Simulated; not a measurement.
Molecular dynamics of Si₁₆P

The input (input.yaml):

```yaml
accuracy: low
crystal:
  lattice:
    - [0.0, 5.43, 5.43]
    - [5.43, 0.0, 5.43]
    - [5.43, 5.43, 0.0]
  atoms:
    - { symbol: Si, position: [-0.00205394, 0.00098152, 0.00063318] }
    - { symbol: Si, position: [0.12900176, 0.12152057, 0.12107308] }
    - { symbol: Si, position: [0.0015552, -0.00345283, 0.50107748] }
    - { symbol: Si, position: [0.12910157, 0.12144394, 0.6286821] }
    - { symbol: Si, position: [0.0016023, 0.50154566, -0.0040694] }
    - { symbol: Si, position: [0.12911431, 0.62905162, 0.12102374] }
    - { symbol: Si, position: [0.00167265, 0.5016158, 0.50123422] }
    - { symbol: Si, position: [0.12550705, 0.62541157, 0.62473131] }
    - { symbol: Si, position: [0.50106726, 0.00100588, 0.00060535] }
    - { symbol: Si, position: [0.62530511, 0.12523759, 0.12484041] }
    - { symbol: Si, position: [0.5010658, 0.00100649, 0.49751269] }
    - { symbol: Si, position: [0.62155169, 0.12148335, 0.62856828] }
    - { symbol: Si, position: [0.50104376, 0.49788021, 0.00063585] }
    - { symbol: Si, position: [0.62157477, 0.62895076, 0.12105789] }
    - { symbol: Si, position: [0.49662136, 0.50149472, 0.50107218] }
    - { symbol: Si, position: [0.62149957, 0.62905068, 0.62869371] }
    - { symbol: P, position: [0.87558547, 0.37556519, 0.37490054] }
magnetization:
  spin_polarized: true
basis:
  ecutwfc: 420.0
kpoints:
  mp_grid: { grid: [2, 2, 2] }
hamiltonian:
  xc: pbe
  pseudopotentials: { kind: paw, paw: { folder: soft_1 } }
scf:
  occupations: { method: fermi_dirac, width: 0.05 }
  lower_state_search: "off"
md:
  timestep: 2
  n_steps: 130
  ensemble: nvt_nose_hoover
  temperature: 1200.0
  initial_velocities: maxwell_boltzmann
  seed: 394707
  nose_hoover: { tau: 100.0, chain_length: 1 }
```

Launched with:

```bash
$ dft run input.yaml --threads 1 --pin off --max-ram 3072MiB --backend cpu --events-out ev --progress --plain --runs-dir out
```

It starts from a relaxed structure.

Output, in part (step lines):

```
md step     0: t =     0.00 fs  T =  1200.0 K  F+E_penalty+E_count = -10924.40592792 eV  E_kin = 2.481792 eV  conserved = -10921.92413594 eV  (11 SCF iters)
md step     1: t =     2.00 fs  T =  1176.1 K  F+E_penalty+E_count = -10924.35601555 eV  E_kin = 2.432311 eV  conserved = -10921.92370950 eV  (7 SCF iters)
md step     2: t =     4.00 fs  T =  1106.8 K  F+E_penalty+E_count = -10924.21182173 eV  E_kin = 2.289135 eV  conserved = -10921.92274182 eV  (6 SCF iters)
md step     3: t =     6.00 fs  T =   999.8 K  F+E_penalty+E_count = -10923.98878086 eV  E_kin = 2.067787 eV  conserved = -10921.92123563 eV  (6 SCF iters)
md step     4: t =     8.00 fs  T =   866.5 K  F+E_penalty+E_count = -10923.71076515 eV  E_kin = 1.792105 eV  conserved = -10921.91932548 eV  (6 SCF iters)
md step     5: t =    10.00 fs  T =   721.4 K  F+E_penalty+E_count = -10923.40789251 eV  E_kin = 1.492039 eV  conserved = -10921.91724107 eV  (6 SCF iters)
md step     6: t =    12.00 fs  T =   580.2 K  F+E_penalty+E_count = -10923.11285916 eV  E_kin = 1.199998 eV  conserved = -10921.91526466 eV  (6 SCF iters)
md step     7: t =    14.00 fs  T =   457.7 K  F+E_penalty+E_count = -10922.85657064 eV  E_kin = 0.946546 eV  conserved = -10921.91367627 eV  (6 SCF iters)
[... lines left out ...]
md step   130: t =   260.00 fs  T =  2198.1 K  F+E_penalty+E_count = -10921.03003399 eV  E_kin = 4.545982 eV  conserved = -10921.90662332 eV  (7 SCF iters)
```

The steps, from the saved trajectory:

| time (fs) | T (K) | potential energy less start (eV) | conserved less start (meV/atom) |
| --- | --- | --- | --- |
| 0 | 1200 | 0.000 | 0.00 |
| 8 | 867 | 0.695 | 0.28 |
| 16 | 366 | 1.742 | 0.67 |
| 24 | 376 | 1.728 | 0.55 |
| 32 | 723 | 1.029 | 0.29 |
| 40 | 900 | 0.708 | 0.22 |
| 48 | 723 | 1.126 | 0.35 |
| 56 | 461 | 1.715 | 0.60 |
| 64 | 513 | 1.644 | 0.47 |
| 72 | 686 | 1.346 | 0.28 |
| 80 | 629 | 1.545 | 0.42 |
| 88 | 513 | 1.858 | 0.55 |
| 96 | 572 | 1.811 | 0.52 |
| 104 | 749 | 1.546 | 0.44 |
| 112 | 838 | 1.495 | 0.38 |
| 120 | 671 | 1.978 | 0.53 |
| 128 | 477 | 2.486 | 0.76 |
| 136 | 646 | 2.240 | 0.64 |
| 144 | 998 | 1.686 | 0.44 |
| 152 | 1122 | 1.668 | 0.50 |
| 160 | 1002 | 2.153 | 0.62 |
| 168 | 922 | 2.536 | 0.93 |
| 176 | 1291 | 2.014 | 0.64 |
| 184 | 1607 | 1.696 | 0.53 |
| 192 | 1430 | 2.410 | 0.85 |
| 200 | 1196 | 3.176 | 1.20 |
| 208 | 1482 | 2.858 | 0.95 |
| 216 | 1924 | 2.297 | 0.80 |
| 224 | 2047 | 2.431 | 0.83 |
| 232 | 1796 | 3.292 | 1.12 |
| 240 | 1598 | 3.975 | 1.24 |
| 248 | 1726 | 3.958 | 1.22 |
| 256 | 2068 | 3.510 | 1.05 |

All steps were run. The conserved energy stayed within 1.3 meV per atom of its start (net change 1 meV per atom), so the integration is sound. The mean temperature of the second half is 18 % above the set value. A run of 0.26 ps of so small a system gives no equilibrium averages. Limits of this set-up: coarse k mesh, a small cell, in which the defect meets its images, low accuracy level.

Mean squared displacements from the first frame to the last, about the centre of mass: Si 0.62 Å², P 2.70 Å².

Last frame:

```xyz
17
Lattice="0.0000 5.4300 5.4300 5.4300 0.0000 5.4300 5.4300 5.4300 0.0000" Properties=species:S:1:pos:R:3
Si -0.239 -0.017 0.127
Si 1.161 1.264 1.471
Si 2.201 2.972 0.535
Si 3.854 4.282 1.952
Si 3.474 0.572 1.994
Si 4.118 1.548 3.940
Si 5.623 3.142 2.919
Si 7.768 4.504 3.749
Si 0.109 2.379 3.217
Si 1.177 3.889 4.553
Si 2.151 5.486 3.196
Si 3.167 7.674 3.952
Si 2.986 2.687 5.623
Si 4.333 3.811 7.119
Si 4.813 4.113 4.811
Si 6.806 6.572 6.718
P 4.805 6.278 5.413
```

Run time: 12 min on 1 thread of AMD EPYC 7R43 64-Core Processor (Zen 3), on a shared host, peak memory 0.68 GiB.
